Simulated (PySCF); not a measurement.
## PBE beside CCSD(T) along the sixth-period p block: bonds to Si

PBE and CCSD(T) in PySCF with def2-TZVPP on every atom (core potentials on Tl, Pb, Bi, At), for the lowest determinant that a PBE0 search found; no spin–orbit coupling.

```tsv
molecule	state (unpaired electrons)	PBE Re (Å)	PBE ωe (cm⁻¹)	PBE De (eV)	CCSD(T) Re (Å)	CCSD(T) ωe (cm⁻¹)	CCSD(T) De (eV)
TlSi	quartet (σ ↑, π ↑↑)	2.682	224	2.39	2.675	237	2.09
SiPb	triplet (π ↑↑)	2.621	300	2.84	?	?	?
SiBi	doublet (π ↑)	2.484	366	2.92	2.478	368	2.38
SiAt	doublet (π ↑)	2.556	323	3.24	2.542	333	2.85
```

Estimate the CCSD(T) values of SiPb by adding the mean shift from PBE to CCSD(T) of the other rows, and compare with the calculation.

The mean shifts are -0.9 pm, +8 cm⁻¹ and -0.41 eV, which give 2.612 Å, 308 cm⁻¹ and 2.43 eV. CCSD(T)/def2-TZVPP gives Re = 2.592 Å, ωe = 317 cm⁻¹, De = 2.37 eV.

What are the mean differences of PBE from CCSD(T) over the whole series?

Re +1.4 pm, ωe -10 cm⁻¹, De +0.43 eV.

In a basis of this size CCSD(T) is itself not converged; it tends to give bonds that are too long and too weak.

Correlated steps freeze 9 core orbitals. These are scalar-relativistic numbers at best; spin–orbit coupling would shift them, the dissociation energy most. States were picked by a PBE0 search and need not be the measured ground states.
